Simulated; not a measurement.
`[OH][Sn]([OH])([OH])[Br]` + `CSB(C)C` → `[CH3][Sn]([OH])([OH])[OH]` + `CSB(C)Br`  (redistribution)

Program: an electronic-structure code. Geometries: PBE0-D4/def2-TZVP. ΔE: electronic, gas phase. CCSD(T)/CBS is the MP2 limit (def2-TZVPP, def2-QZVPP) plus CCSD(T) − MP2 in def2-TZVPP, frozen cores. Functionals use def2-TZVPP. def2 core potentials past Kr. For Br, Sn outer-core shells are correlated without core-valence functions, which leaves a few kJ/mol of doubt a bond. Scalar relativity is left out up to krypton. Each species was taken in one conformer, which may not be the lowest.

```
  level  ΔE (kJ/mol)
ωB97M-V         19.2
   PBE0         20.5
```

Q: What does CCSD(T)/CBS give? (Estimate.)

A: Computed: +14.5 kJ/mol. The listed levels differ from it by 4.7, 6.0 kJ/mol.

Largest T1 diagnostic among the species: 0.013.

In def2-TZVPP, CCSD(T) changes the Hartree–Fock value by −24.8 kJ/mol (the triples alone add −2.7 kJ/mol) and MP2 changes it by −30.5 kJ/mol.

CCSD(T)/CBS has its own doubt, a few kJ/mol and more with outer-core shells, so smaller differences from it don't rank the levels.

Wall times of runs on species here (8 to 14 atoms): PBE0-D4/def2-TZVPP single point (4 runs), 3.1 to 12 s each; PBE0-D4/def2-TZVP vibrational analysis (3 runs), 5.2 to 6.7 min each. They ran on 4 threads of various AMD EPYC, Arm Neoverse and Intel Xeon processors (where recorded). Some hosts were shared, and the program was a development build.
